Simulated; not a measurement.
All-electron atom: the tin ion Sn4+ in [Ar] 3d10 4s2 4p4 4d10 5d2 (not the ground configuration). Method: scalar-relativistic Kohn-Sham, LDA (Slater exchange, Perdew-Wang correlation), spin-polarised, spherical densities, point nucleus; open shells are filled with parallel spins first (spin-orbit coupling, left out, can overturn this in heavy ions); computed with a radial shooting solver on a logarithmic mesh with Libxc functionals.

Unscreened Slater integrals over Kohn-Sham orbitals (eV). They are taken over the spin-up orbitals.

F0(5d,5d): 8.9468
F2(5d,5d): 4.8476
F4(5d,5d): 3.3155
F0(5d,4d): 11.375
F2(5d,4d): 2.7546
F4(5d,4d): 1.2628
G0(5d,4d): 0.70992
G2(5d,4d): 0.86037
G4(5d,4d): 0.70629
F0(5d,4p): 11.568
F2(5d,4p): 2.4282
G1(5d,4p): 1.0010
G3(5d,4p): 0.77713
F0(5d,4s): 11.653
G2(5d,4s): 0.96946
F0(4d,4d): 24.430
F2(4d,4d): 12.415
F4(4d,4d): 8.2496
F0(4d,4p): 26.164
F2(4d,4p): 13.309
G1(4d,4p): 16.924
G3(4d,4p): 10.488
F0(4d,4s): 26.892
G2(4d,4s): 12.862
F0(4p,4p): 28.343
F2(4p,4p): 14.892
F0(4p,4s): 29.280
G1(4p,4s): 19.927
F0(4s,4s): 30.334

Derived for the open shells (J is the average intra-shell exchange parameter used in DFT+U). 4p: J = F2/5 = 2.978 eV. 5d: Racah B = F2/49 - 5 F4/441 = 0.06134 eV, C = 35 F4/441 = 0.2631 eV, C/B = 4.29, F4/F2 = 0.684, J = (F2 + F4)/14 = 0.5831 eV.

The run behind this needed 0.27 s of wall time on one thread (processor not recorded).
